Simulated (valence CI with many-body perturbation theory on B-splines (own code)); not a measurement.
Db⁵⁴⁺: M1 decay

Computed by valence CI with perturbative core correlation (CI+MBPT): five valence electrons over a frozen Dirac-Fock core [Kr] 4d10, radial functions for each j: 7 s, 7 p, 7 d, 7 f, 4 g, 2 h, with the one-electron correlation potential Σ1, the two-electron term Σ2, the three-electron term Σ3, Breit, model QED; selected CI, second order for the rest, scaled by the run's own slope (own B-spline code, finite nucleus).

No measured spectrum was set against this ion. As an estimate, large intervals hold to a few tenths of a per cent, small ones and those within an open d or f shell to about a per cent. Among the levels kept, up to 480 cm⁻¹ of a level comes from second order outside the variational space, and about a tenth of that is noise between levels of different J, which matters for small intervals. Only levels of the ground parity were solved; by the run's estimate the other parity begins above the list, which can be wrong where configurations are misplaced. The start configuration was taken from a lighter ion of the sequence.

Lines 1 to 50 of 120 in falling wavelength, among levels below 598590 cm⁻¹, chosen from the decays that carry over 1 % of a level's rate. Wavelengths and rates use the calculated energies. S is in atomic units (e²a₀⁴ for E2 and M2, e²a₀⁶ for E3), for M1 in squared Bohr magnetons. Weak lines are less certain than strong ones. Lines between different terms over intervals too small for the method are left out, as are lines whose strength nearly cancels.

Levels are named by their leading jj configuration (3d3/2^4 stands for four electrons in 3d with j = 3/2), which in mixed levels can hold well under half, so a name can repeat and another be missing. Letters in brackets count levels of one name in rising energy.

| λ vac (nm) | Upper | Lower | Type | A (s⁻¹) | S (a.u.) |
| --- | --- | --- | --- | --- | --- |
| 22990 | (4f5/2^3 4f7/2^2) J=21/2 | (4f5/2^3 4f7/2^2) J=19/2 | M1 | 6.65e-04 | 6.60e+00 |
| 1654 | (4f5/2^4 4f7/2) J=13/2 | (4f5/2^4 4f7/2) J=11/2 [a] | M1 | 2.73e+00 | 6.41e+00 |
| 1063 | (4f5/2^3 4f7/2^2) J=17/2 [b] | (4f5/2^3 4f7/2^2) J=15/2 [b] | M1 | 7.02e+00 | 5.62e+00 |
| 773.4 | (4f5/2^4 4f7/2) J=11/2 [a] | (4f5/2^4 4f7/2) J=9/2 [a] | M1 | 3.32e+01 | 6.84e+00 |
| 540.7 | (4f5/2^4 4f7/2) J=1/2 | (4f5/2^4 4f7/2) J=3/2 [a] | M1 | 2.79e+02 | 3.27e+00 |
| 466.1 | (4f5/2^4 4f7/2) J=3/2 [b] | (4f5/2^4 4f7/2) J=5/2 [b] | M1 | 9.31e+01 | 1.40e+00 |
| 409.7 | (4f5/2^4 4f7/2) J=9/2 [b] | (4f5/2^4 4f7/2) J=7/2 [b] | M1 | 2.35e+02 | 6.00e+00 |
| 355.4 | (4f5/2^4 4f7/2) J=13/2 | (4f5/2^4 4f7/2) J=15/2 | M1 | 1.91e+02 | 4.45e+00 |
| 332.8 | (4f5/2^4 4f7/2) J=11/2 [b] | (4f5/2^4 4f7/2) J=9/2 [b] | M1 | 2.64e+02 | 4.32e+00 |
| 310.1 | (4f5/2^3 4f7/2^2) J=19/2 | (4f5/2^3 4f7/2^2) J=17/2 [a] | M1 | 4.38e+02 | 9.68e+00 |
| 254.5 | (4f5/2^3 4f7/2^2) J=17/2 [b] | (4f5/2^3 4f7/2^2) J=17/2 [a] | M1 | 1.56e+01 | 1.71e-01 |
| 236.7 | (4f5/2^4 4f7/2) J=5/2 [b] | (4f5/2^4 4f7/2) J=7/2 [b] | M1 | 6.76e+02 | 2.00e+00 |
| 213.0 | (4f5/2^4 4f7/2) J=9/2 [b] | (4f5/2^4 4f7/2) J=11/2 [a] | M1 | 3.85e+02 | 1.38e+00 |
| 181.5 | (4f5/2^4 4f7/2) J=9/2 [a] | (4f5/2^4 4f7/2) J=7/2 [a] | M1 | 3.50e+03 | 7.75e+00 |
| 177.8 | (4f5/2^3 4f7/2^2) J=17/2 [b] | (4f5/2^3 4f7/2^2) J=15/2 [a] | M1 | 1.31e+01 | 4.92e-02 |
| 169.7 | (4f5/2^3 4f7/2^2) J=13/2 [c] | (4f5/2^3 4f7/2^2) J=11/2 [a] | M1 | 1.78e+03 | 4.50e+00 |
| 167.0 | (4f5/2^4 4f7/2) J=9/2 [b] | (4f5/2^4 4f7/2) J=9/2 [a] | M1 | 5.03e+02 | 8.68e-01 |
| 142.2 | (4f5/2^3 4f7/2^2) J=9/2 [c] | (4f5/2^3 4f7/2^2) J=9/2 [a] | M1 | 1.89e+03 | 2.02e+00 |
| 141.0 | (4f5/2^4 4f7/2) J=11/2 [b] | (4f5/2^4 4f7/2) J=13/2 | M1 | 1.32e+03 | 1.65e+00 |
| 134.7 | (4f5/2^3 4f7/2^2) J=5/2 [c] | (4f5/2^3 4f7/2^2) J=3/2 [a] | M1 | 4.15e+03 | 2.25e+00 |
| 129.9 | (4f5/2^4 4f7/2) J=11/2 [b] | (4f5/2^4 4f7/2) J=11/2 [a] | M1 | 5.89e+02 | 5.74e-01 |
| 129.0 | (4f5/2^4 4f7/2) J=7/2 [b] | (4f5/2^4 4f7/2) J=5/2 [a] | M1 | 7.52e+03 | 4.78e+00 |
| 111.2 | (4f5/2^4 4f7/2) J=11/2 [b] | (4f5/2^4 4f7/2) J=9/2 [a] | M1 | 3.95e+02 | 2.42e-01 |
| 110.4 | (4f5/2^4 4f7/2) J=7/2 [b] | (4f5/2^4 4f7/2) J=7/2 [a] | M1 | 4.25e+03 | 1.70e+00 |
| 107.9 | (4f5/2^3 4f7/2^2) J=9/2 [d] | (4f5/2^3 4f7/2^2) J=9/2 [a] | M1 | 2.91e+03 | 1.36e+00 |
| 89.50 | (4f5/2^4 4f7/2) J=5/2 [b] | (4f5/2^4 4f7/2) J=3/2 [a] | M1 | 4.87e+03 | 7.76e-01 |
| 87.19 | (4f5/2^4 4f7/2) J=3/2 [b] | (4f5/2^4 4f7/2) J=1/2 | M1 | 4.99e+02 | 4.90e-02 |
| 86.98 | (4f5/2^4 4f7/2) J=9/2 [b] | (4f5/2^4 4f7/2) J=7/2 [a] | M1 | 3.37e+03 | 8.22e-01 |
| 84.43 | (4f5/2^4 4f7/2) J=7/2 [c] | (4f5/2^4 4f7/2) J=5/2 [b] | M1 | 3.55e+03 | 6.33e-01 |
| 83.48 | (4f5/2^4 4f7/2) J=5/2 [b] | (4f5/2^4 4f7/2) J=5/2 [a] | M1 | 3.92e+03 | 5.08e-01 |
| 81.73 | (4f5/2^3 4f7/2^2) J=13/2 [a] | (4f5/2^4 4f7/2) J=11/2 [b] | M1 | 3.54e+03 | 1.00e+00 |
| 75.30 | (4f5/2^4 4f7/2) J=5/2 [b] | (4f5/2^4 4f7/2) J=7/2 [a] | M1 | 3.12e+03 | 2.96e-01 |
| 75.08 | (4f5/2^4 4f7/2) J=3/2 [b] | (4f5/2^4 4f7/2) J=3/2 [a] | M1 | 8.10e+02 | 5.09e-02 |
| 73.38 | (4f5/2^4 4f7/2) J=7/2 [c] | (4f5/2^4 4f7/2) J=9/2 [b] | M1 | 1.80e+03 | 2.11e-01 |
| 70.80 | (4f5/2^4 4f7/2) J=3/2 [b] | (4f5/2^4 4f7/2) J=5/2 [a] | M1 | 6.99e+02 | 3.68e-02 |
| 69.61 | (4f5/2^3 4f7/2^2) J=7/2 [a] | (4f5/2^4 4f7/2) J=9/2 [b] | M1 | 6.33e+03 | 6.34e-01 |
| 68.89 | (4f5/2^3 4f7/2^2) J=11/2 [a] | (4f5/2^4 4f7/2) J=9/2 [b] | M1 | 8.85e+03 | 1.29e+00 |
| 66.64 | (4f5/2^3 4f7/2^2) J=9/2 [b] | (4f5/2^4 4f7/2) J=11/2 [b] | M1 | 1.04e+04 | 1.14e+00 |
| 66.19 | (4f5/2^3 4f7/2^2) J=3/2 [b] | (4f5/2^4 4f7/2) J=3/2 [b] | M1 | 2.26e+04 | 9.70e-01 |
| 65.72 | (4f5/2^3 4f7/2^2) J=5/2 [b] | (4f5/2^4 4f7/2) J=5/2 [b] | M1 | 1.56e+04 | 9.84e-01 |
| 62.23 | (4f5/2^4 4f7/2) J=7/2 [c] | (4f5/2^4 4f7/2) J=7/2 [b] | M1 | 1.99e+03 | 1.42e-01 |
| 59.50 | (4f5/2^3 4f7/2^2) J=7/2 [a] | (4f5/2^4 4f7/2) J=7/2 [b] | M1 | 3.97e+04 | 2.48e+00 |
| 57.96 | (4f5/2^3 4f7/2^2) J=3/2 [b] | (4f5/2^4 4f7/2) J=5/2 [b] | M1 | 3.35e+04 | 9.67e-01 |
| 56.78 | (4f5/2^3 4f7/2^2) J=7/2 [b] | (4f5/2^4 4f7/2) J=9/2 [b] | M1 | 4.10e+03 | 2.22e-01 |
| 55.52 | (4f5/2^3 4f7/2^2) J=9/2 [b] | (4f5/2^4 4f7/2) J=9/2 [b] | M1 | 8.41e+04 | 5.34e+00 |
| 55.34 | (4f5/2^3 4f7/2^2) J=9/2 [a] | (4f5/2^4 4f7/2) J=9/2 [a] | M1 | 4.67e+04 | 2.94e+00 |
| 55.30 | (4f5/2^3 4f7/2^2) J=15/2 [a] | (4f5/2^4 4f7/2) J=13/2 | M1 | 3.16e+04 | 3.17e+00 |
| 54.51 | (4f5/2^3 4f7/2^2) J=9/2 [d] | (4f5/2^4 4f7/2) J=11/2 [b] | M1 | 1.65e+04 | 9.88e-01 |
| 54.49 | (4f5/2^3 4f7/2^2) J=11/2 [c] | (4f5/2^4 4f7/2) J=11/2 [b] | M1 | 1.48e+05 | 1.06e+01 |
| 52.32 | (4f5/2^3 4f7/2^2) J=9/2 [c] | (4f5/2^4 4f7/2) J=9/2 [b] | M1 | 4.02e+03 | 2.13e-01 |

Timing: the run behind this took 8 min of wall time on one thread of Intel Xeon at 2.3 GHz. The host was shared with other jobs.
